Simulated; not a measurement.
Ideal-gas functions of `BrC1BB1` at 800 K and 1 bar, from a frequency run at PBE0-D4/def2-TZVP.

Molar mass 116.56 g/mol, point group Cs (symmetry number 1), electronic degeneracy 1, moments of inertia 21.342, 207.471, 228.813 u Å². Harmonic wavenumbers (cm⁻¹, unscaled): 178, 235, 393, 519, 723, 764, 828, 841, 934, 1031, 1355, 1617, 2646, 2716, 2783.

Use S(trans) = R[1.5 ln M + 2.5 ln T − 1.1517]; rotational temperatures θ = 24.2544 K / I; S(rot) = R[ln(√π/σ · √(T³/θAθBθC)) + 1.5]; for each mode x = 1.438777 ν̃/T, S = R[x/(eˣ − 1) − ln(1 − e⁻ˣ)] and H = RT x/(eˣ − 1); 1 cm⁻¹ = 0.0119627 kJ/mol; R = 8.31446 J/(mol·K).

Problem. By hand: the entropy, in J/(mol·K).

Solution. Translation 188.7. Rotation: θ = 1.1365, 0.1169, 0.106 K, giving 118.3. Vibration, mode by mode: 17.82, 15.54, 11.37, 9.18, 6.69, 6.30, 5.73, 5.62, 4.92, 4.28, 2.70, 1.86, 0.41, 0.37, 0.34, in all 93.1. Electronic 0.0. Sum 400.1 J/(mol·K).

Problem. By hand: H − E and G − E in kJ/mol, counted from the electronic energy.

Solution. Zero-point energy ½ × 17563 × 0.0119627 = 105.1; thermal vibration 39.9; translation, rotation and pV give 4 RT = 26.6. H − E = 171.6 kJ/mol, and G − E = 171.6 − 800 × 400.1/1000 = -148.5 kJ/mol.

Vibration gives 23 % of the entropy.

Wall times of runs on this molecule (7 atoms): PBE0-D4/def2-TZVP relaxation, 27 s; PBE0-D4/def2-TZVP vibrational analysis, 2 min. They ran on 2 threads of Arm Neoverse V1. The hosts were shared, and the program was a development build.
